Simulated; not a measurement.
Gas-phase electronic energies from the program, PBE0-D4/def2-TZVP geometries. CCSD(T)/CBS adds triple-zeta CCSD(T) − MP2 to the extrapolated MP2 energy (def2 sets, frozen cores). DFT in def2-TZVPP. B3LYP here is the variant with VWN-RPA as its local correlation; programs differ in this. HSE06 is defined as in plane-wave codes. def2 core potentials past Kr. For In outer-core shells are correlated without core-valence functions, which leaves a few kJ/mol of doubt a bond. Each species was taken in one conformer, which may not be the lowest.

Reaction (redistribution): `O=C=[N][InH2]` + `N[SiH2][AlH2]` → `N[SiH2][InH2]` + `O=C=[N][AlH2]`

| level | ΔE (kcal/mol) | difference from CCSD(T)/CBS |
| --- | --- | --- |
| LDA (SPW92) | -23.5 | -1.3 |
| PBE-D4 | -21.9 | 0.3 |
| HSE06-D4 | -22.6 | -0.4 |
| CAM-B3LYP-D4 | -24.1 | -1.9 |
| PBE0 | -22.6 | -0.4 |
| B3LYP | -23.9 | -1.7 |
| LC-ωPBE | -22.3 | -0.1 |
| RPA@PBE/def2-TZVPP | -21.2 | 1.0 |
| CCSD/def2-SVP | -24.2 | -2.0 |
| CCSD(T)/def2-SVP | -23.8 | -1.6 |
| CCSD/def2-TZVPP | -22.7 | -0.5 |
| HF/def2-QZVPP | -23.4 | -1.2 |
| SCS-MP2/def2-QZVPP | -23.0 | -0.8 |
| HF/CBS(def2) | -23.4 | -1.2 |
| MP2/CBS(def2) | -23.8 | -1.6 |
| CCSD/CBS(def2) | -22.6 | -0.4 |
| CCSD(T)/CBS | -22.2 | 0 |

Largest T1 diagnostic among the species: 0.017.

From BLYP to BHLYP (50 % exact exchange), in def2-TZVPP and without D4, ΔE moves by −1.2 kcal/mol. Leaving LDA and LC-ωPBE aside and taking each functional with its dispersion term where it has one, the values, not all of them listed here, spread over 3.3 kcal/mol, from ωB97M-V to revPBE-D4. LDA lies −1.7 kcal/mol from PBE without D4. At CCSD(T), def2-SVP lies −1.6 kcal/mol from the extrapolated value and def2-TZVPP −0.0 kcal/mol.

CCSD(T)/CBS has its own doubt, a few kJ/mol and more with outer-core shells, so smaller differences from it don't rank the levels.

Wall-clock times of runs on species here (6 to 9 atoms): revPBE-D4/def2-TZVPP single point (4 runs), 0.6 to 1.7 s each; LC-wPBE/def2-TZVPP single point (3 runs), 0.85 to 3.8 s each; wB97M-V/def2-TZVPP single point (4 runs), 2.7 to 10 s each; PBE0-D4/def2-TZVP vibrational analysis (4 runs), 26 to 83 s each. They ran on 2 to 4 threads of various AMD EPYC and Intel Xeon processors (where recorded). Some hosts were shared, so the times are rough. The program was a development build.
